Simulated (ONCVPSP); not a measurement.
PBE ONCV dataset for thorium (Th), fully relativistic all-electron reference.

ONCVPSP 4.0.1 input, shortened (lines: element, Z, core and valence counts, functional; n l f; lmax; l rc ep ncon nbas qcut; lloc lpopt rc5 dvloc0; l nproj debl; icmod fcfact rcfact), PBE, fully relativistic:

```
  Th 90.00   13    3        4      upf
    1    0    2.00
    2    0    2.00
    2    1    6.00
    3    0    2.00
    3    1    6.00
    3    2   10.00
    4    0    2.00
    4    1    6.00
    4    2   10.00
    4    3   14.00
    5    0    2.00
    5    1    6.00
    5    2   10.00
    6    0    2.00
    6    1    6.00
    6    2    2.00
    3
    0    2.45    0.00    4    8    6.00
    1    2.50    0.00    4    8    5.00
    2    4.00    0.00    5    9    3.50
    3    3.30    0.04    4    9    3.80
    4    5    2.35    4.00
    0    2    0.70
    1    2    2.60
    2    2    3.20
    3    1    2.60
    0    0.00    0.00
```

Open shells are filled in proportion to 2j + 1.

In the s channel the program set the typed energies aside and used -2.150, 0.050 Ha. In the f channel the program set the typed energies aside and used -0.594 Ha (j = l + 1/2; the other j can differ).

All-electron outer shells of the reference configuration (PBE, scalar-relativistic, ld1.x):

| shell | level (eV) | outermost node (bohr) | outermost maximum (bohr) |
| --- | --- | --- | --- |
| 6p | -36.16 | 0.92 | 1.67 |
| 6d | -14.90 | 1.12 | 2.31 |

Task: Does the generator finish with these settings?

Result: Yes, a potential is produced and its reference levels are reproduced.

Task: Estimate the cutoffs (Ha) at which the residual kinetic energy of the hardest occupied pseudo-wave falls to 1 and 0.1 mHa per electron.

Result: 11 Ha and 13 Ha.

Task: Does the potential have ghost states?

Result: No bound ghost flagged; GHOST(+) flagged for s at 6.2 eV.

Task: Which valence shell sets the plane-wave cutoff?

Result: 6s: 11 Ha for 1 mHa per electron, against 9 Ha for 6p.

Its largest configuration-test error is +1.1 meV (6s2 6p6 6d2 7p2). 2 of 4 tests not solved or not reliable.

Cost: the ONCVPSP run behind this took 12 s (wall time) on one thread (processor not recorded).
